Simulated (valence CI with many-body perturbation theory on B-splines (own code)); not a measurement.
Valence orbitals of Po11+

Level of theory: valence CI with perturbative core correlation (CI+MBPT): five valence electrons over a frozen Dirac-Fock core [Xe] 4f14, a basis of 7 s, 7 p, 8 d, 6 f, 4 g, 1 h functions for each j, with the one-electron correlation potential Σ1, the two-electron term Σ2, the three-electron term Σ3, Breit, model QED; selected CI, second order for the rest, scaled by the run's own slope (own B-spline code, finite nucleus).

No measured spectrum was set against this ion. As an estimate, terms of the open shell hold to 2 to 4 % of their energy, and close levels can change places. Among the levels kept, up to 850 cm⁻¹ of a level comes from second order outside the variational space, and about a tenth of that is noise between levels of different J, which matters for small intervals. Only levels of the ground parity were solved; by the run's estimate the other parity begins above the list, which can be wrong where configurations are misplaced.

These are the spectroscopic orbitals of the CI (the correlating ones are not listed), shaped by the core and the other valence electrons. h is the expectation value of the core's Dirac-Fock operator, without the valence repulsion; Σ1 is computed up to l = 3 at one energy for each symmetry, that of its lowest orbital but kept below the first core excitation, so for empty shells it is not the orbital's own correlation shift; Breit and QED include the response of the core, and the two lowest orbitals of each symmetry also the frequency dependence of Breit exchange, which makes a step in that column.

| Orbital | h (hartree) | Σ1 (cm⁻¹) | Breit (cm⁻¹) | QED (cm⁻¹) | ⟨r⟩ (bohr) |
| --- | --- | --- | --- | --- | --- |
| 6s1/2 | -8.5239 | -11501 | 776 | 761 | 1.577 |
| 7s1/2 | -5.2559 | -3882 | 368 | 353 | 2.599 |
| 8s1/2 | -3.5821 | -1888 | 201 | 195 | 3.865 |
| 6p1/2 | -7.7717 | -9403 | 1145 | 23.5 | 1.690 |
| 7p1/2 | -4.8778 | -3513 | 565 | 12.0 | 2.759 |
| 8p1/2 | -3.3641 | -1784 | 316 | 6.9 | 4.077 |
| 6p3/2 | -7.359 | -7323 | 539 | 71.8 | 1.797 |
| 7p3/2 | -4.6747 | -2914 | 278 | 37.1 | 2.887 |
| 8p3/2 | -3.2477 | -1518 | 181 | 21.5 | 4.230 |
| 5d3/2 | -11.095 | -15985 | 991 | -259 | 1.023 |
| 6d3/2 | -6.1827 | -4792 | 360 | -59.6 | 2.040 |
| 7d3/2 | -4.0608 | -2225 | 186 | -29.1 | 3.248 |
| 5d5/2 | -10.903 | -14917 | 380 | -162 | 1.046 |
| 6d5/2 | -6.1058 | -4693 | 177 | -32.0 | 2.069 |
| 7d5/2 | -4.0206 | -2203 | 97.7 | -15.2 | 3.283 |
| 5f5/2 | -7.5768 | -18100 | -127 | -111 | 1.392 |
| 6f5/2 | -4.7341 | -5475 | -31.5 | -45.2 | 2.573 |
| 5f7/2 | -7.5459 | -16515 | -277 | -92.6 | 1.401 |
| 6f7/2 | -4.7172 | -5094 | -100 | -36.9 | 2.584 |
| 5g7/2 | -5.0347 |  | -48.2 | -11.8 | 2.109 |
| 5g9/2 | -5.037 |  | -54.4 | -11.0 | 2.107 |

Among the shells of the start configuration 5d5, Σ1 is largest in size for 5d3/2, where it is 0.66 % of h.

Lowest root of each symmetry, sizes in configuration state functions:

```
   J  Parity  Roots  Reference  Variational  Second order  Change by selected CI (cm⁻¹)  Change by second order (cm⁻¹)
 1/2    even      8         13        33663       1454765                        -16106                            -63
 3/2    even     11         19        29590       3007549                        -15473                           -189
 5/2    even     14         24        29171       3843053                        -12815                           -221
 7/2    even     12         20        28239       3996563                        -14552                           -397
 9/2    even      8         14        27831       3586206                        -14517                           -388
11/2    even      4          7        27513       3412355                        -14177                           -196
13/2    even      2          3        28105       2249149                        -14027                           -117
```

Timing: the run behind this took 11 min of wall time on one thread of Intel Xeon at 2.3 GHz. The host was shared with other jobs.
